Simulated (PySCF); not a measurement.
Two species compared at the same levels of theory.

First species: C6H11ClOSi.
Atom-mapped SMILES: `[CH3:1][C:2]([CH3:3])=[C:4]([CH:5]=[O:6])[CH2:7][SiH2:8][Cl:9]` (hydrogens: H10, H11, H12 on C1; H13, H14, H15 on C3; H16 on C5; H17, H18 on C7; H19, H20 on Si8)

Structure used (GFN2-xTB), in Å, numbered top down from 1:
```xyz
20
C6H11ClOSi angstrom
C     -2.3618   -0.6865    0.8176
C     -1.2605    0.0465    0.1275
C     -1.7033    1.2516   -0.6367
C      0.0539   -0.2861    0.1527
C      0.5749   -1.4370    0.8368
O      1.7645   -1.7055    0.8624
C      1.0945    0.5296   -0.5488
Si     2.8861   -0.0878   -0.2736
Cl     3.9057    1.3954   -1.3153
H     -3.0474   -1.0887    0.0709
H     -2.0197   -1.4993    1.4480
H     -2.9276    0.0130    1.4330
H     -1.2966    2.1553   -0.1818
H     -1.3272    1.2184   -1.6585
H     -2.7864    1.3306   -0.6592
H     -0.1261   -2.1077    1.3503
H      1.0179    1.5717   -0.2292
H      0.8851    0.5386   -1.6221
H      3.4079    0.1219    1.0707
H      3.2610   -1.2632   -1.0476
```

Second species: C6H14ClFSi.
InChI=1S/C6H14ClFSi/c1-4-5(2,9)6(3,7)8/h4H2,1-3,9H3/t5-,6-/m1/s1

Levels: PBE0/pcSseg-1 for dipole moment, HOMO energy, LUMO energy and HOMO–LUMO gap; GFN2-xTB for rotational constant A and rotational constant C. Geometries: GFN2-xTB. Each structure is a single optimised conformer of the isolated species, non-relativistic unless stated; the electronic structure was computed with PySCF and density fitting.

The conformers computed, where there is a choice (atom-mapped SMILES and torsion angles):
- `[CH3:1][C:2]([CH3:3])=[C:4]([CH:5]=[O:6])[CH2:7][SiH2:8][Cl:9]`: C2–C4–C5–O6 -179°, C2–C4–C7–Si8 176°, C4–C7–Si8–Cl9 -177°
- `[CH3:1][CH2:2][C@@:3]([CH3:4])([SiH3:5])[C@@:6]([CH3:7])([F:8])[Cl:9]`: C1–C2–C3–C4 -179°, C2–C3–C6–C7 169°

```tsv
property	column X	column Y
dipole moment	7.40 D	2.04 D
HOMO energy	-7.72 eV	-8.47 eV
LUMO energy	-2.28 eV	0.42 eV
HOMO–LUMO gap	5.44 eV	8.89 eV
rotational constant A	2.169 GHz	1.427 GHz
rotational constant C	0.476 GHz	0.871 GHz
```

Question: Which column belongs to which species?

Answer: Column X is the first species and column Y the second. The first has 20 atoms and 86 electrons, the second 23 and 90.

Question: How does each property change from the first species to the second?

Answer: dipole moment -5.36 D; HOMO energy -0.75 eV; LUMO energy +2.70 eV; HOMO–LUMO gap +3.45 eV; rotational constant A -0.742 GHz; rotational constant C +0.395 GHz.

On the first: The dipole equals about 24.7 × 10⁻³⁰ C·m (1 D = 3.33564 × 10⁻³⁰ C·m).

On the second: A dipole of 2.04 D is allowed in C1, and pure rotational transitions are dipole-allowed. In atomic units the dipole is 0.80 e·bohr (1 au = 2.5417 D).

Of two timed runs behind this (PBE0/pcSseg-1 NMR shielding; inputs of 20 to 23 atoms), the shorter took 1.7 min of wall time and the longer 2.1 min, on one thread of Arm Neoverse N1 or Intel Xeon at 2.7 GHz. The hosts were shared, so the times are rough.
